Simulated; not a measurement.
Zn XXX, configuration 1s1.

All-electron calculation, Dirac Kohn-Sham, Wu-Cohen GGA, spin-unpolarised, spherical densities, finite nucleus; Fermi nuclear charge, rms radius 3.9283 fm. Program: a radial shooting solver on a logarithmic mesh with Libxc functionals.

Energy parts (Ry):
| part | energy |
|---|---|
| total | -907.11037 |
| kinetic | 929.61529 |
| electron-nucleus | -1840.64960 |
| Hartree | 19.03632 |
| exchange-correlation | -15.11239 |

Orbitals (lengths in bohr, moments of r in powers of bohr; <r^-3> diverges for s and p1/2):
| orbital | occ. | eigenvalue (Ry) | <r> | <r^-3> | <r^2> | <1/r> |
|---|---|---|---|---|---|---|
| 1s1/2 | 1 | -892.2170 | 0.04935 | - | 0.003264 | 30.68 |

The highest occupied level is 1s1/2 at -12139.2 eV. Summed over all electrons, <r^2> = 0.003264 bohr^2, which gives a Langevin (diamagnetic) susceptibility term of -0.00258 x 10^-6 cm^3/mol. The electron density at the nucleus is 1.159e+04 e/bohr^3. The density falls to 0.001 e/bohr^3 at r = 0.27 bohr.

The calculation behind this needed 0.02 s (wall time) on one thread (processor not recorded).
